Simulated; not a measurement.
Isomers of C$_{2}$H$_{9}$GeN, relaxed with PBE0-D4/def2-TZVP; electronic energies, one conformer each and not always the lowest. Functionals use def2-TZVPP; CBS adds triple-zeta CCSD(T) − MP2 to the MP2 limit of def2-TZVPP and def2-QZVPP.

Outer-core shells of Ge are correlated without core-valence functions. Scalar relativity is left out up to krypton. Spin–orbit coupling is left out.

(1) Order them by energy at frozen-core CCSD(T)/CBS, lowest first. (Best estimate.)
A. `CC[NH][GeH3]`
B. `C[N](C)[GeH3]`
C. `CN[CH2][GeH3]`
D. `C[NH][GeH2][CH3]`

(2) How do PBE-D4, PBE0-D4, B3LYP, B3LYP-D4 place them (kJ/mol, against `C[NH][GeH2][CH3]`)? (An estimate is asked.)

Results:

(1) D (0.0 kJ/mol), A (25.2 kJ/mol), B (60.7 kJ/mol), C (79.8 kJ/mol).

(2) The calculation gave: 
| isomer | PBE-D4 | PBE0-D4 | B3LYP | B3LYP-D4 |
| --- | --- | --- | --- | --- |
| `CC[NH][GeH3]` | 23.3 | 23.3 | 23.1 | 23.7 |
| `CN[CH2][GeH3]` | 71.3 | 73.7 | 75.3 | 76.2 |
| `C[N](C)[GeH3]` | 55.7 | 57.6 | 58.6 | 55.8 |

B3LYP here is the variant with VWN-RPA as its local correlation; programs differ in this.

Wall-clock times of runs on species here: CCSD(T)/def2-TZVPP single point (4 runs), 6 s to 5.4 min each. They ran on 2 to 4 threads of AMD EPYC 7R13 or Arm Neoverse V1, plus one NVIDIA H100 GPU for one of the runs. Shared hosts and GPUs; development build.
